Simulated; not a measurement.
C4H10BO2, charge +1, singlet, at a GFN2-xTB geometry (a state made from the parent by changing its charge); CASSCF(6,6)/STO-3G.

The program was given this input:
Input:
```yaml
crystal:
  periodic: [false, false, false]
  atoms:
    - {symbol: C, position_ang: [3.08931277, 0.53331429, 0.39566396]}
    - {symbol: C, position_ang: [2.49816915, -0.74771094, -0.15590537]}
    - {symbol: O, position_ang: [1.08524704, -0.63574097, -0.33534525]}
    - {symbol: B, position_ang: [-0.01709857, -0.08980065, -0.34466206]}
    - {symbol: O, position_ang: [-1.12669682, 0.41804915, -0.50017329]}
    - {symbol: C, position_ang: [-2.51919183, 0.63730108, -0.26785649]}
    - {symbol: C, position_ang: [-3.02554769, -0.19842386, 0.88967222]}
    - {symbol: H, position_ang: [2.91555895, 1.36537935, -0.28216596]}
    - {symbol: H, position_ang: [2.66629185, 0.77140718, 1.36844296]}
    - {symbol: H, position_ang: [4.16154318, 0.40129132, 0.51040123]}
    - {symbol: H, position_ang: [2.65522139, -1.58905913, 0.52568260]}
    - {symbol: H, position_ang: [2.91417486, -0.99172468, -1.13799943]}
    - {symbol: H, position_ang: [-2.63266021, 1.70754910, -0.07090866]}
    - {symbol: H, position_ang: [-3.03021644, 0.38228119, -1.20109328]}
    - {symbol: H, position_ang: [-2.89533037, -1.25914007, 0.68992080]}
    - {symbol: H, position_ang: [-2.50854662, 0.05706140, 1.81128553]}
    - {symbol: H, position_ang: [-4.08539989, -0.00139130, 1.02444696]}
basis:
  gaussian:
    orbitals: STO-3G
hamiltonian:
  xc: hf
total_charge: 1
magnetization: {spin_polarized: false}
correlation: {active_space: {window: {electrons: 6, orbitals: 6}}}
```

It wrote (shortened):

```
Functional definition: HF
638 factors; integrals over basis functions are off by at most 3.8e-5 eV
mean field evaluation 1: about -8907.3854 eV, gradient 2.8e1 eV
mean field evaluation 2: about -8907.7399 eV, gradient 2.7e1 eV
mean field evaluation 4: about -8910.2148 eV, gradient 1.9e0 eV
mean field evaluation 8: about -8910.2290 eV, gradient 3.9e-2 eV
mean field -8910.22903128 eV, -327.4448773293 hartree, gradient 2.0e-6 eV, S^2 0.000000; 0 other end points of the search recorded, 0 dependent functions left out
reference -8910.22903128 eV, -327.4448773293 hartree; 27, 27 occupied and 18, 18 virtual orbitals, 638 factors
state -8911.83949109 eV, -327.5040606358 hartree
Total energy: -8911.83949109 eV, -327.5040606358 hartree
```
